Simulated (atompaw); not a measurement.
Pseudopotential generation for uranium: PAW (atompaw), PBE, scalar-relativistic.

```json
{
 "Element": "U",
 "Generator": "atompaw 4.2.0.5",
 "Type": "PAW",
 "Functional": "PBE",
 "Relativity": "scalar-relativistic",
 "Frozen core": "[Xe] 4f14 5d10",
 "Valence charge": "14",
 "Reference configuration": "5f3 6s2 6p6 6d1 7s1 7p0 (charge +1)",
 "Partial waves": "6s (bound): rc 2.10 bohr; 7s (bound): rc 2.85 bohr; 6p (bound): rc 2.55 bohr; 7p (bound, empty): rc 2.85 bohr; 6d (bound): rc 2.85 bohr; 6d channel at 1.3 Ry: rc 1.05 bohr; 5f (bound): rc 1.95 bohr; 5f channel at 0.4 Ry: rc 2.85 bohr",
 "Local potential": "troulliermartins scheme with l = 4 at 0 Ry, radius 2.50 bohr",
 "Core correction": "smooth core density matched at 2.05 bohr",
 "Augmentation charge": "sinc compensation charge, radius 2.35 bohr; PAW radius 2.85 bohr; waves and projectors: custom polynom gramschmidtortho"
}
```

Question: Is a potential produced?

Answer: No. atompaw 4.2.0.5 stopped with "atompaw: The overlap operator has at least one negative eigenvalue!": the overlap operator built from these waves and projectors is not positive definite.

Time and hardware: the atompaw run behind this lasted 15 s of wall time on one thread (processor not recorded).
